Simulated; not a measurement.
Results of a calculation; reference values are marked as such.
All-electron atom: the chlorine ion Cl4+ in [Ne] 3s1.75 3p1 4s0.25 (fractional occupations, a model configuration). Level of theory: non-relativistic Kohn-Sham, XLYP, spin-polarised, spherical densities, point nucleus; open shells are filled with parallel spins first (a radial shooting solver on a logarithmic mesh with Libxc functionals).

Normalised radial functions P(r) = r R(r), r in bohr:

```
   r/bohr * 2s down, o 3s up (the largest magnitude, 1.56, reaches the edge; | marks zero, & curves that meet)
 0.006377                             |o  *
 0.008237                             | o  *
  0.01064                             | o   *
  0.01374                             |  o   *
  0.01775                             |  o     *
  0.02293                             |   o     *
  0.02963                             |   o      *
  0.03827                             |    o      *
  0.04943                             |    o       *
  0.06386                             |   o       *
  0.08249                             |  o     *
   0.1066                             |o  *
   0.1376                          * o|
   0.1764                  *     o    |
   0.2278          *           o      |
   0.2943    *               o        |
   0.3802  *                   o      |
   0.4911     *                    o  |
   0.6344            *                |   o
   0.8195                    *        |          o
    1.059                         *   |               o
    1.367                            *|               o
    1.766                             *           o
    2.282                             *     o
    2.947                             * o
    3.807                             &
    4.918                             &
    6.353                             &
    8.206                             &
```

2s down: eigenvalue -316.88 eV, 1 radial node at r = 0.125 bohr, <r> = 0.445 bohr, 90 % of the charge inside 0.695 bohr. 3s up: eigenvalue -76.077 eV, 2 radial nodes at r = 0.121, 0.551 bohr, <r> = 1.34 bohr, 90 % of the charge inside 1.98 bohr.

Timing: the run behind this took 0.09 s of wall time on one thread of Intel Xeon 6975P-C. The host was shared with other jobs, which can slow a run.
